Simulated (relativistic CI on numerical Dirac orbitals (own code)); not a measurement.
Th LVII: sensitivity of the levels to the model

Base calculation: Dirac-Coulomb-Breit CI, KLI orbitals optimised for each configuration, a model potential for QED, unscaled Slater integrals.

CI space (outside the closed core [Ar] 3d10): 4s²4p⁴, 4s4p⁵, 4s²4p³4d, 4p⁶, 4s²4p³4f, 4s4p⁴4d, 4s4p⁴4f, 4s²4p²4d4f, 4p⁵4d, 4s4p³4d², 4p⁵4f, 4p⁴4d², 4p³4d³, 4p³4d²4f. Double excitations out of closed p, d and f shells are left out; levels of such configurations are missing from the list, as are those of other unlisted configurations, and high levels can miss mixing partners.

The lowest level and the first level of each name with at least 55 % of one term (blank where a level has no safe partner in the second run):

```tsv
Level	Base (eV)	Shift (eV)
4s²4p⁴ ³P2	0.000	0.000
4s²4p⁴ ¹S0	13.401	-0.762
4s²4p³4d ³P°0	214.002	+1.449
4s²4p⁴ ³P1	269.070	+0.560
4s²4p⁴ ¹D2	274.953	+0.891
4s4p⁵ ³P°2	414.866	+8.115
4s²4p³4f ³D1	524.288	+0.503
4s²4p³4d ³G°5	538.918	+1.792
4s²4p⁴ ³P0	549.220	+1.636
4s4p⁴4d ³D1	645.166	-1.749
4s4p⁴4d ³P0	650.937	+0.370
4s4p⁴4d ⁵F5	675.991	-0.939
4s4p⁵ ³P°0	686.400	+8.884
```

At this charge energies of transitions that change n are usually good to better than 1 %, and those within a shell (Δn = 0) to a few per cent.

**Question.** One thing was changed in a second run, which moved the levels as shown. Which?
A. valence Slater integrals scaled by 0.9
B. configuration mixing switched off
C. QED terms removed
D. Breit term removed

**Answer.** B. Configuration mixing switched off. Without mixing, levels that were pushed by configurations of the same parity and J return to their single-configuration places.

LS names give the leading component of a level, which can be under half, so a name can repeat, a term be missing and a line seem to break the LS rules.

Timing: two timed runs behind this took 2.4 s of wall time each, on one thread of Arm Neoverse V2. The hosts were shared, so the times are rough.
